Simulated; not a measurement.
Compare A (`[CH3][SbH][CH2]S`) with its isomer B (`C[CH2][SbH][SH]`).

Program: an electronic-structure code. Geometries: PBE0-D4/def2-TZVP. ΔE: electronic, gas phase. CBS: MP2 limit from def2 TZ/QZ plus the TZ coupled-cluster correction, frozen cores. DFT in def2-TZVPP. B3LYP here is the variant with VWN-RPA as its local correlation; programs differ in this. def2 core potentials past Kr. For Sb outer-core shells are correlated without core-valence functions, which leaves a few kJ/mol of doubt a bond. One conformer a species, not always the lowest.

Which isomer does CCSD(T)/CBS put lower? Give the gap. (Estimate.)

Computed: B, by 78.4 kJ/mol.

Give E(B) − E(A) in kJ/mol with MP2/def2-TZVPP, PBE-D4, CCSD/def2-TZVPP, r2SCAN-D4, B2PLYP, PBE0-D4, B3LYP-D4. (An estimate is asked.)

Computed: MP2/def2-TZVPP -75.7, PBE-D4 -79.4, CCSD/def2-TZVPP -78.2, r2SCAN-D4 -82.2, B2PLYP -81.4, PBE0-D4 -81.6, B3LYP-D4 -81.6. None reverses the order clearly.

Largest T1 diagnostic: 0.012.

The D4 term adds +3.5 kJ/mol with B3LYP and +1.8 kJ/mol with PBE0; it sums over pairs of atoms, weighted by their polarisabilities, and B3LYP, whose exchange is more repulsive, gets the larger term. In def2-TZVPP, CCSD(T) changes the Hartree–Fock value by +14.9 kJ/mol (the triples alone add +2.1 kJ/mol) and MP2 changes it by +15.3 kJ/mol.

Wall times of runs on species here (11 atoms): PBE-D4/def2-TZVPP single point (2 runs), 2.7 to 2.9 s each; B3LYP-D4/def2-TZVPP single point (2 runs), 4.7 to 5.5 s each; r2SCAN-D4/def2-TZVPP single point (2 runs), 4.8 to 5.5 s each; CCSD(T)/def2-TZVPP single point (2 runs), 3.2 to 3.8 min each. They ran on 4 threads of Arm Neoverse V1 or Arm Neoverse V2. The hosts were shared, so the times are rough. The program was a development build.
